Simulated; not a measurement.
Program: an electronic-structure code.

The input (input.yaml):

```yaml
crystal:
  periodic: [false, false, false]
  atoms:
    - { symbol: "N", position_ang: [0.272537, -2.258236, 1.030133] }
    - { symbol: C, position_ang: [0.161651, -1.205533, 0.555638] }
    - { symbol: Ge, position_ang: [0.013685, 0.549239, -0.208273] }
    - { symbol: F, position_ang: [-1.352289, 0.475577, -1.267089] }
    - { symbol: H, position_ang: [1.247936, 0.828073, -1.052878] }
    - { symbol: H, position_ang: [-0.301519, 1.54688, 0.896169] }
basis:
  gaussian: { orbitals: def2-SVP }
hamiltonian:
  xc: r2scanh
neb:
  order_check: false
  images: 5
  f_tol: 0.5
  max_iterations: 8
  final_atoms:
    - { symbol: "N", position_ang: [0.3354249, -1.40140221, -0.07638168] }
    - { symbol: C, position_ang: [0.82379828, -0.68218966, 0.69764989] }
    - { symbol: Ge, position_ang: [-0.66064323, 0.32894059, -1.35958939] }
    - { symbol: F, position_ang: [-2.02998879, 0.42392501, -0.25313682] }
    - { symbol: H, position_ang: [1.29333699, -0.08500722, 1.46607613] }
    - { symbol: H, position_ang: [0.28007284, 1.35173349, -0.52091813] }
  initial_path: idpp
  optimiser: cg
```

Command:

```bash
$ dft run input.yaml --threads 2 --pin off --max-ram 3072MiB --backend cpu --events-out ev --progress --plain --runs-dir out
```

Task: What does the program answer?

Result: The input was rejected before any iteration.

```
Error: YAML parse error: error: line 27 column 14: unknown variant `cg`, expected one of quadratic_models, fire, lbfgs
  --> <input>:27:14
   |
25 |     - { symbol: H, position_ang: [0.28007284, 1.35173349, -0.52091813] }
26 |   initial_path: idpp
27 |   optimiser: cg
   |              ^ unknown variant `cg`, expected one of quadratic_models, fire, lbfgs
```

Timing: the r2SCANh/def2-SVP path search behind this (6 atoms in its input) lasted 0.02 s of wall time on 2 threads of Arm Neoverse V2. The host was shared, so the time is rough. The program was a development build.
